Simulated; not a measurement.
Consider the formal exchange of groups at a B–Si bond: `B[SiH](F)C=C` + `FCOC(F)F` → `BCOC(F)F` + `C=C[SiH](F)F`.

Program: an electronic-structure code. Geometries: PBE0-D4/def2-TZVP. ΔE: electronic, gas phase. CCSD(T)/CBS adds triple-zeta CCSD(T) − MP2 to the extrapolated MP2 energy (def2 sets, frozen cores). Functionals use def2-TZVPP. Each species was taken in one conformer, which may not be the lowest.

`B[SiH](F)C=C`:

```xyz
11

B    -1.023   -1.905   -0.004
Si   -0.920    0.078    0.257
F    -0.807    0.494    1.807
C     0.596    0.721   -0.601
C     1.617    1.266    0.055
H    -1.144   -2.334   -1.115
H    -0.939   -2.696    0.888
H    -2.145    0.738   -0.281
H     0.660    0.628   -1.685
H     2.503    1.630   -0.457
H     1.603    1.379    1.135
```

`FCOC(F)F`:

```xyz
9

F     1.589    1.010    0.398
C     1.126   -0.274    0.262
O    -0.193   -0.356    0.676
C    -1.106    0.210   -0.171
F    -2.280    0.182    0.457
F    -1.219   -0.528   -1.300
H     1.699   -0.923    0.923
H     1.241   -0.557   -0.789
H    -0.857    1.237   -0.456
```

`BCOC(F)F`:

Cartesian coordinates in Å:
```
B -0.464 0.293 -1.550
C -0.240 0.911 -0.145
O 0.804 0.376 0.671
C 0.580 -0.882 1.097
F -0.397 -0.908 2.048
F 1.704 -1.322 1.671
H -1.316 0.779 -2.232
H 0.195 -0.609 -1.972
H 0.038 1.961 -0.315
H -1.178 0.975 0.425
H 0.276 -1.575 0.302
```

`C=C[SiH](F)F`:

Cartesian coordinates in Å:
```
C 0.957 0.813 -0.888
C -0.040 -0.057 -0.747
Si -0.645 -0.594 0.903
F 0.124 0.234 2.021
F -2.195 -0.275 1.051
H 1.453 1.256 -0.030
H 1.318 1.124 -1.865
H -0.503 -0.472 -1.641
H -0.470 -2.030 1.196
```

CCSD(T)/CBS gives -57.2 kcal/mol.

(1) Another level gave -54.4 kcal/mol. Which?
A. PBE0/def2-TZVPP
B. PBE/def2-TZVPP
C. ωB97X-V/def2-TZVPP
D. CCSD(T)/def2-TZVPP

Largest T1 diagnostic among the species: 0.012.

## Answers

(1) C. ωB97X-V -54.4, PBE -51.7, CCSD(T)/def2-TZVPP -55.8, PBE0 -53.3 kcal/mol.

From PBE to PBE0 (25 % exact exchange), in def2-TZVPP and without D4, ΔE moves by −1.6 kcal/mol.

CCSD(T)/CBS has its own doubt, a few kJ/mol and more with outer-core shells, so smaller differences from it don't rank the levels.

Wall times of runs on species here (9 to 11 atoms): PBE0-D4/def2-TZVPP single point (4 runs), 1.8 to 4.4 s each; wB97X-V/def2-TZVPP single point (4 runs), 4.3 to 13 s each; PBE0-D4/def2-TZVP relaxation (4 runs), 13 to 66 s each; PBE0-D4/def2-TZVP vibrational analysis (3 runs), 84 s to 3.5 min each; CCSD(T)/def2-TZVPP single point (4 runs), 2.3 to 3.7 min each. They ran on 2 to 4 threads of Arm Neoverse V1 or Arm Neoverse V2 (where recorded). Some hosts were shared, and the program was a development build.
